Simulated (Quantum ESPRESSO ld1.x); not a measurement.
The run below uses ld1.x (Quantum ESPRESSO 7.5).

```
 &input
    atom='Np',
    iswitch=1,
    rel=2,
    dft='RXC-VWN',
    config='[Rn] 5f3 6d1 7s2',
    rel_dist='average',
    verbosity='high',
    lsmall=.true.,
    prefix='ld1',
    max_out_wfc=37,
    file_charge='ld1.rho',
 /
```

Command: `OMP_NUM_THREADS=1 ld1.x < ld1.in > ld1.out`

It prints:

```
     Program LD1 v.7.5 starts

     --------------------------- All-electron run ----------------------------

     dirac relativistic calculation

     atomic number is 93.00
     dft =RXC-VWN   lsd =0 sic =0 latt =0  beta=0.20 tr2=1.0E-14
     Exchange-correlation= RXC-VWN
                           (   3   2   0   0   0   0   0)
     mesh =2143 r(mesh) =  99.82319 a.u. xmin = -8.00 dx = 0.00800
     1 Ry =  13.60569312 eV, c = 137.03599908

     n l j   nl                  e(Ry)          e(Ha)          e(eV)
     Spin orbit split results
     1 0 0.5 1S 1( 2.00)   -8673.566905262   -4336.783452631-118009.8895947
     2 0 0.5 2S 1( 2.00)   -1628.798860916    -814.399430458 -22160.9374607
     2 1 0.5 2P 1( 2.00)   -1571.268345135    -785.634172568 -21378.1949178
     2 1 1.5 2P 1( 4.00)   -1278.917926318    -639.458963159 -17400.5648350
     3 0 0.5 3S 1( 2.00)    -413.692193758    -206.846096879  -5628.5690356
     3 1 0.5 3P 1( 2.00)    -387.586174584    -193.793087292  -5273.3785501
     3 1 1.5 3P 1( 4.00)    -319.934517533    -159.967258766  -4352.9308650
     4 0 0.5 4S 1( 2.00)    -106.811258824     -53.405629412  -1453.2412096
     4 1 0.5 4P 1( 2.00)     -95.013973473     -47.506986737  -1292.7309655
     4 1 1.5 4P 1( 4.00)     -77.244408468     -38.622204234  -1050.9637171
     3 2 1.5 3D 1( 4.00)    -278.917300960    -139.458650480  -3794.8632036
     3 2 2.5 3D 1( 6.00)    -265.190736717    -132.595368358  -3608.1037828
     5 0 0.5 5S 1( 2.00)     -24.658733994     -12.329366997   -335.4991675
     5 1 0.5 5P 1( 2.00)     -20.026709014     -10.013354507   -272.4772571
     5 1 1.5 5P 1( 4.00)     -15.723963802      -7.861981901   -213.9354262
     4 2 1.5 4D 1( 4.00)     -58.522151532     -29.261075766   -796.2344346
     4 2 2.5 4D 1( 6.00)     -55.246950287     -27.623475144   -751.6730516
     6 0 0.5 6S 1( 2.00)      -4.435143737      -2.217571868    -60.3432046
     5 2 1.5 5D 1( 4.00)      -8.943021139      -4.471510570   -121.6760012
     5 2 2.5 5D 1( 6.00)      -8.296554353      -4.148277176   -112.8803725
     4 3 2.5 4F 1( 6.00)     -30.507086170     -15.253543085   -415.0700525
     4 3 3.5 4F 1( 8.00)     -29.641326019     -14.820663009   -403.2907856
     6 1 0.5 6P 1( 2.00)      -3.053687641      -1.526843820    -41.5475369
     6 1 1.5 6P 1( 4.00)      -2.306111799      -1.153055900    -31.3762494
     5 3 2.5 5F 1( 1.29)      -1.179012743      -0.589506371    -16.0412856
     5 3 3.5 5F 1( 1.71)      -1.100434939      -0.550217470    -14.9721801
     6 2 1.5 6D 1( 0.40)      -0.774963636      -0.387481818    -10.5439174
     6 2 2.5 6D 1( 0.60)      -0.718226280      -0.359113140     -9.7719664
     7 0 0.5 7S 1( 2.00)      -0.797536384      -0.398768192    -10.8510353
     Averaged results
     1 0     1S 1( 2.00)   -8673.566905262   -4336.783452631-118009.8895947
     2 0     2S 1( 2.00)   -1628.798860916    -814.399430458 -22160.9374607
     2 1     2P 1( 6.00)   -1376.368065923    -688.184032962 -18726.4415292
     3 0     3S 1( 2.00)    -413.692193758    -206.846096879  -5628.5690356
     3 1     3P 1( 6.00)    -342.485069883    -171.242534942  -4659.7467600
     4 0     4S 1( 2.00)    -106.811258824     -53.405629412  -1453.2412096
     4 1     4P 1( 6.00)     -83.167596803     -41.583798402  -1131.5527999
     3 2     3D 1(10.00)    -270.681362414    -135.340681207  -3682.8075511
     5 0     5S 1( 2.00)     -24.658733994     -12.329366997   -335.4991675
     5 1     5P 1( 6.00)     -17.158212206      -8.579106103   -233.4493698
     4 2     4D 1(10.00)     -56.557030785     -28.278515392   -769.4976048
     6 0     6S 1( 2.00)      -4.435143737      -2.217571868    -60.3432046
     5 2     5D 1(10.00)      -8.555141067      -4.277570534   -116.3986240
     4 3     4F 1(14.00)     -30.012366084     -15.006183042   -408.3390428
     6 1     6P 1( 6.00)      -2.555303746      -1.277651873    -34.7666786
     5 3     5F 1( 3.00)      -1.134111141      -0.567055570    -15.4303682
     6 2     6D 1( 1.00)      -0.740921223      -0.370460611    -10.0807468
     7 0     7S 1( 2.00)      -0.797536384      -0.398768192    -10.8510353

     final scf error:  2.5E-15 reached in  26 iterations

     Etot =  -57588.338652 Ry,  -28794.169326 Ha, -783529.263165 eV

     Ekin =   70765.654632 Ry,   35382.827316 Ha,  962815.780566 eV
     Encl = -148925.648635 Ry,  -74462.824318 Ha,-2026236.673475 eV
     Eh   =   21375.726843 Ry,   10687.863421 Ha,  290831.579706 eV
     Exc  =    -804.071491 Ry,    -402.035746 Ha,  -10939.949962 eV

     normalization and overlap integrals

     s(1S/1S) =  1.000000  <r> =   0.0135  <r2> =    0.0003  r(max) =   0.0080
     LC norm =  0.87005793 + SC norm =  0.12994207 =  1.00000000
     s(1S/2S) = -0.000000
     s(1S/3S) = -0.000000
     s(1S/4S) =  0.000000
     s(1S/5S) =  0.000000
     s(1S/6S) =  0.000000
     s(1S/7S) =  0.000000
     s(2S/2S) =  1.000000  <r> =   0.0558  <r2> =    0.0038  r(max) =   0.0476
     LC norm =  0.96930372 + SC norm =  0.03069628 =  1.00000000
     s(2S/3S) =  0.000000
     s(2S/4S) = -0.000000
     s(2S/5S) =  0.000000
     s(2S/6S) =  0.000000
     s(2S/7S) =  0.000000
     s(2P/2P) =  1.000000  <r> =   0.0452  <r2> =    0.0026  r(max) =   0.0349
     LC norm =  0.96921768 + SC norm =  0.03078232 =  1.00000000
     s(2P/3P) =  0.000000
     s(2P/4P) =  0.000000
     s(2P/5P) =  0.000000
     s(2P/6P) =  0.000000
     s(2P/2P) =  1.000000  <r> =   0.0555  <r2> =    0.0038  r(max) =   0.0433
     LC norm =  0.97405190 + SC norm =  0.02594810 =  1.00000000
     s(2P/3P) =  0.000000
     s(2P/4P) =  0.000000
     s(2P/5P) =  0.000000
     s(2P/6P) =  0.000000
     s(3S/3S) =  1.000000  <r> =   0.1453  <r2> =    0.0243  r(max) =   0.1358
     LC norm =  0.98944015 + SC norm =  0.01055985 =  1.00000000
     s(3S/4S) =  0.000000
     s(3S/5S) =  0.000000
     s(3S/6S) =  0.000000
     s(3S/7S) =  0.000000
     s(3P/3P) =  1.000000  <r> =   0.1364  <r2> =    0.0218  r(max) =   0.1254
     LC norm =  0.98949075 + SC norm =  0.01050925 =  1.00000000
     s(3P/4P) =  0.000000
     s(3P/5P) =  0.000000
     s(3P/6P) =  0.000000
     s(3P/3P) =  1.000000  <r> =   0.1550  <r2> =    0.0279  r(max) =   0.1425
     LC norm =  0.99092100 + SC norm =  0.00907900 =  1.00000000
     s(3P/4P) =  0.000000
     s(3P/5P) =  0.000000
     s(3P/6P) =  0.000000
     s(4S/4S) =  1.000000  <r> =   0.3155  <r2> =    0.1125  r(max) =   0.2998
     LC norm =  0.99614735 + SC norm =  0.00385265 =  1.00000000
     s(4S/5S) =  0.000000
     s(4S/6S) =  0.000000
     s(4S/7S) =  0.000000
     s(4P/4P) =  1.000000  <r> =   0.3135  <r2> =    0.1121  r(max) =   0.2974
     LC norm =  0.99624959 + SC norm =  0.00375041 =  1.00000000
     s(4P/5P) =  0.000000
     s(4P/6P) =  0.000000
     s(4P/4P) =  1.000000  <r> =   0.3503  <r2> =    0.1394  r(max) =   0.3327
     LC norm =  0.99680717 + SC norm =  0.00319283 =  1.00000000
     s(4P/5P) =  0.000000
     s(4P/6P) =  0.000000
     s(3D/3D) =  1.000000  <r> =   0.1334  <r2> =    0.0209  r(max) =   0.1103
     LC norm =  0.99101376 + SC norm =  0.00898624 =  1.00000000
     s(3D/4D) =  0.000000
     s(3D/5D) =  0.000000
     s(3D/6D) =  0.000000
     s(3D/3D) =  1.000000  <r> =   0.1389  <r2> =    0.0225  r(max) =   0.1148
     LC norm =  0.99136974 + SC norm =  0.00863026 =  1.00000000
     s(3D/4D) =  0.000000
     s(3D/5D) = -0.000000
     s(3D/6D) =  0.000000
     s(5S/5S) =  1.000000  <r> =   0.6543  <r2> =    0.4788  r(max) =   0.6209
     LC norm =  0.99874052 + SC norm =  0.00125948 =  1.00000000
     s(5S/6S) =  0.000000
     s(5S/7S) =  0.000000
     s(5P/5P) =  1.000000  <r> =   0.6796  <r2> =    0.5188  r(max) =   0.6411
     LC norm =  0.99883649 + SC norm =  0.00116351 =  1.00000000
     s(5P/6P) =  0.000000
     s(5P/5P) =  1.000000  <r> =   0.7584  <r2> =    0.6456  r(max) =   0.7113
     LC norm =  0.99902970 + SC norm =  0.00097030 =  1.00000000
     s(5P/6P) =  0.000000
     s(4D/4D) =  1.000000  <r> =   0.3462  <r2> =    0.1381  r(max) =   0.3196
     LC norm =  0.99700979 + SC norm =  0.00299021 =  1.00000000
     s(4D/5D) =  0.000000
     s(4D/6D) =  0.000000
     s(4D/4D) =  1.000000  <r> =   0.3572  <r2> =    0.1468  r(max) =   0.3274
     LC norm =  0.99714392 + SC norm =  0.00285608 =  1.00000000
     s(4D/5D) = -0.000000
     s(4D/6D) = -0.000000
     s(6S/6S) =  1.000000  <r> =   1.4240  <r2> =    2.2629  r(max) =   1.3171
     LC norm =  0.99968252 + SC norm =  0.00031748 =  1.00000000
     s(6S/7S) =  0.000000
     s(5D/5D) =  1.000000  <r> =   0.8445  <r2> =    0.8097  r(max) =   0.7644
     LC norm =  0.99922186 + SC norm =  0.00077814 =  1.00000000
     s(5D/6D) =  0.000000
     s(5D/5D) =  1.000000  <r> =   0.8720  <r2> =    0.8633  r(max) =   0.7893
     LC norm =  0.99926430 + SC norm =  0.00073570 =  1.00000000
     s(5D/6D) = -0.000000
     s(4F/4F) =  1.000000  <r> =   0.3449  <r2> =    0.1392  r(max) =   0.2790
     LC norm =  0.99747955 + SC norm =  0.00252045 =  1.00000000
     s(4F/5F) =  0.000000
     s(4F/4F) =  1.000000  <r> =   0.3503  <r2> =    0.1435  r(max) =   0.2835
     LC norm =  0.99753441 + SC norm =  0.00246559 =  1.00000000
     s(4F/5F) = -0.000000
     s(6P/6P) =  1.000000  <r> =   1.5805  <r2> =    2.8031  r(max) =   1.4268
     LC norm =  0.99974274 + SC norm =  0.00025726 =  1.00000000
     s(6P/6P) =  1.000000  <r> =   1.8052  <r2> =    3.6610  r(max) =   1.6087
     LC norm =  0.99980148 + SC norm =  0.00019852 =  1.00000000
     s(5F/5F) =  1.000000  <r> =   1.3006  <r2> =    2.0493  r(max) =   0.9954
     LC norm =  0.99964401 + SC norm =  0.00035599 =  1.00000000
     s(5F/5F) =  1.000000  <r> =   1.3333  <r2> =    2.1596  r(max) =   1.0196
     LC norm =  0.99965881 + SC norm =  0.00034119 =  1.00000000
     s(6D/6D) =  1.000000  <r> =   2.6133  <r2> =    7.8738  r(max) =   2.1456
     LC norm =  0.99990764 + SC norm =  0.00009236 =  1.00000000
     s(6D/6D) =  1.000000  <r> =   2.7353  <r2> =    8.6278  r(max) =   2.2331
     LC norm =  0.99991612 + SC norm =  0.00008388 =  1.00000000
     s(7S/7S) =  1.000000  <r> =   3.5113  <r2> =   13.7595  r(max) =   3.1500
     LC norm =  0.99994712 + SC norm =  0.00005288 =  1.00000000

     LC charge = 91.23583018 + SC charge =  0.76416982 = 92.00000000

     ------------------------ End of All-electron run ------------------------
```

Run on one thread of a shared host, so times are rough (Intel(R) Xeon(R) Processor @ 2.60GHz): 0.79 s of CPU time, 2.6 s wall, 26 iterations on 2143 mesh points.
